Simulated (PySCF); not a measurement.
Predicted microwave data (PBE0/pcSseg-1 in PySCF (dipole) on a GFN2-xTB geometry, gas phase) for one isomer of C4H13FSi3:

* Rotational constants: A = 1680, B = 690.1, C = 544.0 MHz
* Dipole components: |μa| = 0.33 D, |μb| = 0.87 D, |μc| = 0.89 D
* Inertial defect: -104.29 u·Å²
* κ: -0.74

**Question.** Which structure is it? (One computed conformer of each.)
A. `[CH3:1][Si@@H:2]1[CH2:3][Si@H:4]([CH2:5][SiH3:6])[C@H:7]1[F:8]` with C3–Si4–C5–Si6 -166°
B. `[CH3:1][SiH2:2][SiH2:3][C@@H:4]1[CH2:5][CH2:6][Si@H:7]1[F:8]` with C1–Si2–Si3–C4 -90°, Si2–Si3–C4–C5 175°, Si3–C4–C5–C6 -137°, C4–C5–C6–Si7 11°, C5–C6–Si7–F8 -122°, Si3–C4–Si7–C6 131°
C. `[F:1]/[CH:2]=[C:3](\[SiH3:4])[CH2:5][SiH2:6][CH2:7][SiH3:8]` with C2–C3–C5–Si6 -99°, C3–C5–Si6–C7 58°, C5–Si6–C7–Si8 179°
D. `[F:1][C@H:2]1[CH2:3][C@@H:4]([SiH:5]([SiH3:6])[SiH3:7])[CH2:8]1` with C3–C4–Si5–Si6 -63°, F1–C2–C3–C4 132°, C2–C3–C4–Si5 -134°, C3–C4–C8–C2 13°, F1–C2–C8–C4 -132°
E. `[F:1][CH2:2][Si@@H:3]1[CH2:4][C@H:5]([CH2:6][SiH3:7])[SiH2:8]1` with F1–C2–Si3–C4 176°, C4–C5–C6–Si7 61°, C2–Si3–C4–C5 -135°, Si3–C4–C5–C6 145°, C4–C5–Si8–Si3 -15°, C2–Si3–Si8–C5 121°
F. `[CH3:1][SiH2:2][SiH2:3]/[C:4](=[CH:5]/[F:6])[SiH2:7][CH3:8]` with C1–Si2–Si3–C4 23°, Si2–Si3–C4–C5 -103°, Si3–C4–Si7–C8 76°

**Answer.** B. It is C[SiH2][SiH2][C@@H]1CC[Si@H]1F, an asymmetric top, point group C1. The candidates at the same level (rigid rotor, commonest isotopes):

| SMILES | A (MHz) | B (MHz) | C (MHz) | μa (D) | μb (D) | μc (D) | Δ (u·Å²) | point group | rotor |
| --- | --- | --- | --- | --- | --- | --- | --- | --- | --- |
| C[Si@@H]1C[Si@H](C[SiH3])[C@H]1F | 1740 | 636.3 | 588.2 | 0.18 | 2.76 | 0.40 | -225.49 | C1 | near-prolate asymmetric top |
| F[C@H]1C[C@@H]([SiH]([SiH3])[SiH3])C1 | 1476 | 643.8 | 481.4 | 0.57 | 0.00 | 1.42 | -77.60 | Cs | asymmetric top |
| FC[Si@@H]1C[C@H](C[SiH3])[SiH2]1 | 2384 | 493.6 | 440.2 | 1.36 | 0.43 | 0.29 | -87.89 | C1 | near-prolate asymmetric top |
| C[SiH2][SiH2][C@@H]1CC[Si@H]1F | 1680 | 690.1 | 544.0 | 0.33 | 0.87 | 0.89 | -104.29 | C1 | asymmetric top |
| F/C=C(\[SiH3])C[SiH2]C[SiH3] | 1682 | 526.7 | 479.0 | 0.58 | 0.36 | 1.30 | -204.91 | C1 | near-prolate asymmetric top |
| C[SiH2][SiH2]/C(=C/F)[SiH2]C | 1366 | 672.6 | 594.2 | 0.46 | 0.10 | 0.39 | -270.97 | C1 | asymmetric top |

`C[SiH2][SiH2]/C(=C/F)[SiH2]C` has A 19 % too low; `FC[Si@@H]1C[C@H](C[SiH3])[SiH2]1` has A 42 % too high; `C[Si@@H]1C[Si@H](C[SiH3])[C@H]1F` has C 8 % too high; `F/C=C(\[SiH3])C[SiH2]C[SiH3]` has B 24 % too low; `F[C@H]1C[C@@H]([SiH]([SiH3])[SiH3])C1` has A 12 % too low. No structure here is proved a minimum.

Cost: 6 timed runs behind this (PBE0/pcSseg-1 NMR shielding; inputs of 21 atoms) needed 52 s to 2.8 min of wall time each (median 77 s), on one thread of various Arm Neoverse and Intel Xeon processors. The hosts were shared, so the times are rough.
